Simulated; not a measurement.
Species: BiCl (charge 0, triplet). 
Structure (B3LYP-D3(BJ)/def2-TZVP minimum search):
SMILES: [Cl][Bi]
```xyz
2

Bi     0.0000     0.0000    -0.4184
Cl     0.0000     0.0000     2.0429
```
Charge 0, spin multiplicity 3.

Basis-set convergence of Hartree-Fock and CCSD(T) correlation energies (hartree) with the program. Correlated levels leave the core frozen; radicals and triplets are spin-unrestricted; no spin-orbit term is included. Frozen are the shells of the preceding noble gas and the d and f shells that filled before the atom's block. In def2 rows, elements after Kr have scalar-relativistic effective core potentials.

| basis | functions | E(HF) | E(corr, CCSD(T)) |
|---|---|---|---|
| def2-SVP | 44 | -672.96201 | -0.20557 |
| def2-TZVPP | 92 | -673.12915 | -0.29200 |
| def2-QZVPP | 152 | -673.14401 | -0.31930 |

Extrapolate the correlation energy of the two largest sets (X = 3 and 4) as X^-3.

E(corr) = (64·(-0.31930) - 27·(-0.29200))/37 = -0.3392 Eh, an estimate of the basis-set limit. The largest set recovers 94.1 % of it.
